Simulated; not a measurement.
Reactions of `[OH][GeH2][F]`.

Isolated molecules relaxed with PBE0-D4/def2-TZVP; ΔE leaves out vibrations. CBS: MP2 limit from def2 TZ/QZ plus the TZ coupled-cluster correction, frozen cores. This one scheme is used for every species, atoms too. DFT in def2-TZVPP. Open shells (•) are unrestricted, without spin–orbit coupling. Spin–orbit coupling would lower the free atoms: a little for F, O; clearly for Ge. def2 core potentials past Kr. For Ge, I, Se outer-core shells are correlated without core-valence functions, so the limit isn't a true one: a few kJ/mol of doubt a bond, and 10 to 20 or more in all where bonds break to atoms. Scalar relativity is left out up to krypton. Each species was taken in one conformer, which may not be the lowest.

```json
{"reaction": "`[OH][GeH2][F]` → F• + Ge• + 3 H• + O•", "ωB97X-V (kJ/mol)": "1947", "MP2/CBS(def2) (kJ/mol)": "1999", "CCSD(T)/CBS(def2) (kJ/mol)": "1956"}
{"reaction": "`[OH][GeH2][F]` + `N[SiH](O)F` → `[OH][GeH2][NH][SiH](O)F` + H–F", "ωB97X-V (kJ/mol)": "45", "MP2/CBS(def2) (kJ/mol)": "30", "CCSD(T)/CBS(def2) (kJ/mol)": "32"}
{"reaction": "`[OH][GeH2][F]` + `BCS` → `BC[S][GeH2][F]` + H₂O", "ωB97X-V (kJ/mol)": "-12", "MP2/CBS(def2) (kJ/mol)": "-23", "CCSD(T)/CBS(def2) (kJ/mol)": "-20"}
{"reaction": "`[OH][GeH2][F]` + `C[SeH]` → `C[Se][GeH2][OH]` + H–F", "ωB97X-V (kJ/mol)": "16", "MP2/CBS(def2) (kJ/mol)": "-5", "CCSD(T)/CBS(def2) (kJ/mol)": "1"}
{"reaction": "`[OH][GeH2][F]` → H₂ + `[OH][Ge][F]`", "ωB97X-V (kJ/mol)": "55", "MP2/CBS(def2) (kJ/mol)": "47", "CCSD(T)/CBS(def2) (kJ/mol)": "45"}
{"reaction": "`[OH][GeH2][F]` + HI → `[F][GeH2][I]` + H₂O", "ωB97X-V (kJ/mol)": "-37", "MP2/CBS(def2) (kJ/mol)": "-51", "CCSD(T)/CBS(def2) (kJ/mol)": "-45"}
{"reaction": "`[OH][GeH2][F]` → H–F + `[OH][GeH]`", "ωB97X-V (kJ/mol)": "189", "MP2/CBS(def2) (kJ/mol)": "181", "CCSD(T)/CBS(def2) (kJ/mol)": "170"}
{"reaction": "`[OH][GeH2][F]` + H₂ → `[F][GeH3]` + H₂O", "ωB97X-V (kJ/mol)": "24", "MP2/CBS(def2) (kJ/mol)": "28", "CCSD(T)/CBS(def2) (kJ/mol)": "22"}
{"reaction": "`[OH][GeH2][F]` → `[GeH2]` + `OF`", "ωB97X-V (kJ/mol)": "684", "MP2/CBS(def2) (kJ/mol)": "735", "CCSD(T)/CBS(def2) (kJ/mol)": "690"}
```

Largest T1 diagnostic: 0.016, for `[OH][GeH]`.

Wall times of runs on species here (2 to 12 atoms): PBE0-D4/def2-TZVPP single point (17 runs), 0.05 to 4.8 s each on 2 to 4 threads, plus one NVIDIA H100 GPU for one of the runs; wB97X-V/def2-TZVPP single point (17 runs), 0.15 to 9.5 s each on 2 to 4 threads, plus one NVIDIA H100 GPU for one of the runs; PBE0-D4/def2-TZVP relaxation (17 runs), 0.15 s to 3.8 min each on 2 to 4 threads, plus one NVIDIA H100 GPU for one of the runs; PBE0-D4/def2-TZVP vibrational analysis (14 runs), 0.15 s to 1.7 min each on 2 threads. They ran on various AMD EPYC and Arm Neoverse processors (where recorded). Some hosts and some GPUs were shared, and the program was a development build.
